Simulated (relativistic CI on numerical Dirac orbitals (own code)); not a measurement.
## Line list: Forbidden lines, Ds106+

Method of calculation: Dirac-Coulomb-Breit CI, separate exchange-only KLI orbitals for each configuration, a model potential for QED, unscaled Slater integrals (own radial code, finite nucleus).

Configurations in the expansion (outside the closed core 1s2): 2s2, 2s 2p, 2p2, 2p 3s, 2p 3p, 2s 3s, 2s 3p, 2s 3d, 2s 4s, 2s 4p, 2s 4d, 2s 4f, 2s 5s, 2s 5p, 3s2, 2s 5d, 2s 5f, 2s 5g, 3s 3p, 3p2. Levels of other configurations are missing.

```csv
λ vac (Å),Lower,Upper,Type,A (s⁻¹),log gf
0.2759,2s 2p 3P°_0 [2],2s 5f 3F°_2 [60],E2,2.73e+13,-2.81
0.2762,2s 2p 3P°_1 [3],2s 5f 3F°_3 [59],E2,4.51e+13,-2.44
0.2771,2s 2p 3P°_1 [3],2s 5p 3P°_2 [53],E2,4.20e+12,-3.62
0.3001,2s 2p 3P°_1 [3],2s 4f 3F°_3 [41],E2,6.09e+13,-2.24
0.3024,2s 2p 3P°_1 [3],2s 4p 3P°_2 [35],E2,7.12e+12,-3.31
0.3587,2s 2p 3P°_2 [5],2s 5f 3F°_4 [61],E2,5.50e+13,-2.02
0.3604,2s 2p 1P°_1 [6],2s 5f 1F°_3 [64],E2,4.67e+13,-2.20
0.3646,2s2 1S_0 [1],2s 3d 1D_2 [26],E2,2.39e+14,-1.62
0.3761,2s 2p 3P°_0 [2],2s 3p 3P°_2 [19],E2,8.28e+12,-3.06
0.3765,2s 2p 3P°_1 [3],2s 3p 3P°_2 [19],E2,1.26e+13,-2.87
0.3994,2s 2p 3P°_2 [5],2s 4f 3F°_4 [43],E2,8.07e+13,-1.76
0.4015,2s 2p 1P°_1 [6],2s 4f 1F°_3 [44],E2,6.84e+13,-1.94
0.4051,2s 2p 3P°_2 [5],2s 4p 3P°_2 [35],E2,4.98e+12,-3.21
0.5501,2s 2p 3P°_2 [5],2s 3p 3P°_2 [19],E2,1.25e+13,-2.55
0.5542,2s 2p 1P°_1 [6],2s 3p 3P°_2 [19],E2,5.20e+12,-2.92
0.6378,2s 2p 3P°_2 [5],2s 3p 3P°_0 [14],E2,2.88e+13,-2.76
0.6432,2s 2p 1P°_1 [6],2s 3p 3P°_0 [14],M1,4.64e+12,-3.54
1.0346,2s 3d 3D_1 [21],2s 5g 3G_3 [63],E2,1.32e+13,-1.83
1.0347,2s 3d 3D_2 [22],2s 5g 3G_4 [62],E2,1.53e+13,-1.66
1.0906,2s 3d 3D_3 [25],2s 5g 3G_5 [65],E2,1.64e+13,-1.49
1.0930,2s 3d 1D_2 [26],2s 5g 1G_4 [66],E2,1.51e+13,-1.61
1.1885,2s 2p 3P°_0 [2],2s 2p 3P°_2 [5],E2,9.81e+10,-3.98
1.1929,2s 2p 3P°_1 [3],2s 2p 3P°_2 [5],E2,1.47e+11,-3.81
1.1929,2s 2p 3P°_1 [3],2s 2p 3P°_2 [5],M1,4.31e+12,-2.34
```

Terms are leading LS components. Brackets give the number of a level in order of energy, since labels repeat. The list gives strong lines, with weight on those to low levels, among the lowest 66 of 76 levels, so that lines to higher ones, which can be the strongest, are missing. Levels whose partners in the same complex of configurations lie outside the list can be far off, and so can their lines. Rates are taken at the computed energies, electric ones in the length gauge.

At this charge energies of transitions that change n are usually good to better than 1 %, and those within a shell (Δn = 0) to a few per cent.

LS names give the leading component of a level, which can be under half, so a name can repeat, a term be missing and a line seem to break the LS rules.

Time and hardware: the calculation behind this took 1.4 s (wall time) on one thread (processor not recorded).
